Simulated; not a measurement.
Consider the homolysis of the Ge–N bond: `O=C=[N][GeH3]` → `[GeH3]`• + `[N]=C=O`•.

Program: an electronic-structure code. Geometries: PBE0-D4/def2-TZVP. ΔE: electronic, gas phase. CBS: MP2 limit from def2 TZ/QZ plus the TZ coupled-cluster correction, frozen cores. This one scheme is used for every species. Functionals use def2-TZVPP. B3LYP here is the variant with VWN-RPA as its local correlation; programs differ in this. HSE06 is defined as in plane-wave codes. Open shells (•) are unrestricted, without spin–orbit coupling. For Ge outer-core shells are correlated without core-valence functions, which leaves a few kJ/mol of doubt a bond. Scalar relativity is left out up to krypton.

`O=C=[N][GeH3]`:

Cartesian coordinates in Å:
```
O -2.598 0.103 1.415
C -1.507 -0.083 1.045
N -0.376 -0.318 0.729
Ge 0.882 0.017 -0.562
H 2.134 -0.745 -0.125
H 1.126 1.530 -0.604
H 0.340 -0.504 -1.898
```

`[GeH3]`•:

Z-matrix (Å, degrees):
```
Ge
H 1 1.539
H 1 1.539 2 111.1
H 1 1.539 2 111.1 3 124.3
```

`[N]=C=O`•:

Z-matrix (Å, degrees):
```
C
N 1 1.222
O 1 1.171 2 180.0
```

| level | ΔE (kJ/mol) | difference from CCSD(T)/CBS |
| --- | --- | --- |
| PBE-D4 | 414.6 | -23.0 |
| B97M-V | 417.0 | -20.6 |
| BHLYP-D4 | 413.0 | -24.6 |
| CAM-B3LYP-D4 | 421.3 | -16.3 |
| ωB97X-V | 429.7 | -7.9 |
| B2PLYP | 423.1 | -14.5 |
| PBE | 408.8 | -28.8 |
| BLYP | 386.1 | -51.5 |
| PBE0 | 415.0 | -22.6 |
| B3LYP | 401.1 | -36.5 |
| HSE06 | 415.1 | -22.5 |
| BHLYP | 405.3 | -32.3 |
| CAM-B3LYP | 416.2 | -21.4 |
| SCS-MP2/def2-TZVPP | 468.7 | 31.1 |
| CCSD/def2-TZVPP | 414.1 | -23.5 |
| CCSD(T)/def2-QZVPP | 431.5 | -6.1 |
| CCSD(T)/CBS | 437.6 | 0 |

Largest T1 diagnostic among the species: 0.026.

From BLYP to BHLYP (50 % exact exchange), in def2-TZVPP and without D4, ΔE moves by +19.1 kJ/mol. The D4 term adds +9.3 kJ/mol with B3LYP and +5.0 kJ/mol with PBE0; it sums over pairs of atoms, weighted by their polarisabilities, and B3LYP, whose exchange is more repulsive, gets the larger term.

CCSD(T)/CBS has its own doubt, a few kJ/mol and more with outer-core shells, so smaller differences from it don't rank the levels.

Wall times of runs on species here (3 to 7 atoms): PBE-D4/def2-TZVPP single point (3 runs), 0.7 to 12 s each on 2 threads; BHLYP-D4/def2-TZVPP single point (3 runs), 0.8 to 3.4 s each on 2 threads; B3LYP-D4/def2-TZVPP single point (3 runs), 0.95 to 12 s each on 2 threads; B97M-V/def2-TZVPP single point (3 runs), 2 to 18 s each on 2 threads; PBE0-D4/def2-TZVP vibrational analysis (3 runs), 6.5 to 85 s each on 2 threads; CCSD(T)/def2-QZVPP single point (3 runs), 11 to 26 s each on 2 threads, plus one NVIDIA H100 GPU for one of the runs. The processor was AMD EPYC 7R13 (where recorded). Some hosts and some GPUs were shared with other jobs. The program was a development build.
